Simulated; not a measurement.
Consider the formal exchange of groups at a C–C bond: `C=C=C(C)OC` + `C[O][GeH2][SH]` → `C[O][GeH]([CH3])[SH]` + `C=C=COC`.

Calculated with an electronic-structure code (gas phase, PBE0-D4/def2-TZVP geometries, no zero-point term in ΔE). CCSD(T)/CBS is the MP2 limit (def2-TZVPP, def2-QZVPP) plus CCSD(T) − MP2 in def2-TZVPP, frozen cores. DFT in def2-TZVPP. B3LYP here is the variant with VWN-RPA as its local correlation; programs differ in this. For Ge outer-core shells are correlated without core-valence functions, which leaves a few kJ/mol of doubt a bond. Scalar relativity is left out up to krypton. One conformer a species, not always the lowest.

(1) Is it downhill or uphill in electronic energy at CCSD(T)/CBS, and by how much? (Best estimate.)

(2) What do these levels give: r2SCAN-D4, B3LYP-D4, ωB97X-V, r2SCAN, CCSD(T)/def2-TZVPP, MP2/CBS(def2)? (Best estimate.)

Largest T1 diagnostic among the species: 0.013.

Answers

(1) Computed: Downhill: ΔE = -44.2 kJ/mol.

(2) Computed: r2SCAN-D4 -43.4, B3LYP-D4 -41.3, ωB97X-V -40.3, r2SCAN -43.1, CCSD(T)/def2-TZVPP -44.2, MP2/CBS(def2) -47.6 kJ/mol.

In def2-TZVPP, CCSD(T) changes the Hartree–Fock value by −9.1 kJ/mol (the triples alone add −1.1 kJ/mol) and MP2 changes it by −12.4 kJ/mol.

Wall times of runs on species here: CCSD(T)/def2-TZVPP single point (4 runs), 3.4 s to 9.2 min each. They ran on 2 to 4 threads of various AMD EPYC and Intel Xeon processors, plus one NVIDIA H100 GPU for 2 of the runs. Shared hosts and GPUs; development build.
